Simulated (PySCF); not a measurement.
# Ions at one geometry of [Pb(CN)2]2+

PySCF 2.14.0, RKS PBE0, Pb def2-SVP with ECP60, C def2-SVP, N def2-SVP; non-relativistic Hamiltonian with scalar-relativistic core potentials where named; density fitting; no spin-orbit coupling; singlets restricted, open shells unrestricted. The geometry is relaxed for charge +2, singlet, vacuum:

```xyz
5

Pb    0.0000    0.0000    0.6744
C     2.0563    0.0000    0.6748
N     3.2254    0.0000    0.6759
C    -2.0563    0.0000    0.6748
N    -3.2254    0.0000    0.6759
```

Energies count from the relaxed state; an electron taken off or put on is at rest in vacuum. Charges and spins are Mulliken's.

```csv
state,energy (eV),spin squared,charge on Pb1 (e),spin on Pb1 (e),dipole about the centre of mass (D)
"charge +2, singlet, vacuum",0.00,0.00,1.44,0.00,0.00
"charge +3, doublet, vacuum",23.56,0.93,1.62,-0.07,0.00
```

Question: What does the state charge +1, doublet, vacuum give?

Answer: energy (eV) -14.42, spin squared 0.77, charge on Pb1 (e) 1.16, spin on Pb1 (e) 0.31, dipole about the centre of mass (D) 0.00.

With an electron taken off (doublet) the charges change, summed by element, by Pb +0.17 e, C +0.38 e, N +0.45 e. The vertical ionisation energy is 23.56 eV, against −ε(HOMO) = 21.74 eV of the relaxed state. The level lies 1.8 eV too high, as is usual for semilocal functionals and global hybrids, which keep a self-interaction error.

With an electron put on (doublet) the charges change, summed by element, by Pb -0.29 e, C -0.33 e, N -0.38 e. The vertical electron affinity is 14.42 eV, against −ε(LUMO) = 16.61 eV of the relaxed state.

Open shells may have lower solutions than those found.

Time and hardware: 4 timed runs behind this (inputs of 5 atoms) needed 2.3 to 34 s of wall time each, on 2 threads of Arm Neoverse V2. The hosts were shared with other jobs.
